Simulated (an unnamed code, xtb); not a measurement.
## C2H7InO: 5 structures ranked

5 gas-phase structures of C2H7InO, found in a search over its isomers (lower ones may exist). Each was relaxed with GFN2-xTB:

A. a singlet given by its coordinates
B. a singlet given by its coordinates
C. `[CH3][In]([CH3])[OH]`, a singlet
D. `CO[CH2][InH2]`, a singlet
E. `C[O][InH][CH3]`, a singlet

A (Å):

```xyz
11

C     0.2713   -0.6019   -0.3802
C     1.4726   -1.2455    0.2924
In    2.4175    0.7157    0.8299
O     0.6628    0.6377   -0.9842
H    -0.2077   -1.2391   -1.1362
H    -0.4753   -0.3264    0.3685
H     2.0762   -1.7970   -0.4365
H     1.1616   -1.9316    1.0808
H     1.8678    1.7064    2.1312
H     3.7326    1.3574   -0.0969
H     1.2311    0.4152   -1.7337
```

Close contacts (Å): C1–C2 1.52, C1–In3 2.79, C1–O4 1.43, C2–In3 2.24, In3–O4 2.53, C1–H5 1.10, C1–H6 1.09, C2–H7 1.10, C2–H8 1.09, In3–H9 1.73, In3–H10 1.73, O4–H11 0.97.

B (Å):

```tsv
atom	x (Å)	y (Å)	z (Å)
C	0.1975	-1.0473	-0.4068
C	1.4611	-1.5612	0.1479
In	2.2688	1.4472	0.3249
O	2.3908	-0.8642	0.4985
H	-0.5021	-1.8332	-0.6713
H	-0.2393	-0.3606	0.3265
H	0.4371	-0.4215	-1.2737
H	1.5620	-2.6571	0.2452
H	0.8841	1.5675	1.3123
H	3.7763	1.9013	0.9327
H	2.0107	1.4231	-1.3602
```

Close contacts (Å): C1–C2 1.47, C2–O4 1.21, In3–O4 2.32, C1–H5 1.08, C1–H6 1.10, C1–H7 1.10, C2–H8 1.10, In3–H9 1.70, In3–H10 1.69, In3–H11 1.70.

**Question.** Which do you expect lowest at r2SCAN-D4/def2-SVP, and how would the others follow?

**Answer.** Calculated order at r2SCAN-D4/def2-SVP: C (0.0), E (13.4), A (24.4), B (27.1), D (43.6) kcal/mol.

Energies above the lowest of each column, in kcal/mol; the last columns are at PBE-D3(BJ)/def2-SVP geometries and were run for some of them only (a dash: not run or not comparable):

| structure | GFN2-xTB | HF/STO-3G | r2SCAN-D4/def2-SVP | PBE-D3(BJ)/def2-SVP | CCSD(T)/def2-SVP + ΔMP2/def2-TZVPP |
| --- | --- | --- | --- | --- | --- |
| C | 0.0 | 0.0 | 0.0 | 0.0 | 0.0 |
| E | 4.9 | 5.5 | 13.4 | 14.3 | 21.1 |
| A | 12.2 | 11.8 | 24.4 | 25.3 | 33.7 |
| B | 8.5 | 31.0 | 27.1 | – | – |
| D | 22.4 | 35.1 | 43.6 | – | – |

Every level run on C puts it lowest or level with the lowest. Some further structures that were screened fall inside this span and aren't listed. Flexible structures stand in one conformer each, not always the lowest. Frequencies (PBE-D3(BJ)/def2-SVP) were run for A, C, E alone. The ΔMP2 step shifts differences by up to 8.0 kcal/mol, which makes them less sure. Atoms past krypton carry core potentials in the def2 sets, without spin–orbit terms. ΔMP2 is the change of the MP2 energy from the smaller to the larger basis.

Over these structures GFN2-xTB departs from r2SCAN-D4/def2-SVP by 6.3 kcal/mol on average once a common shift is removed. The r2SCAN-D4/def2-SVP energy: about 2.3 s on a shared host (unnamed code).

Hardware for the timed runs behind this: 2 threads of Arm Neoverse V1. The machines were shared, and the unnamed code was a development build.
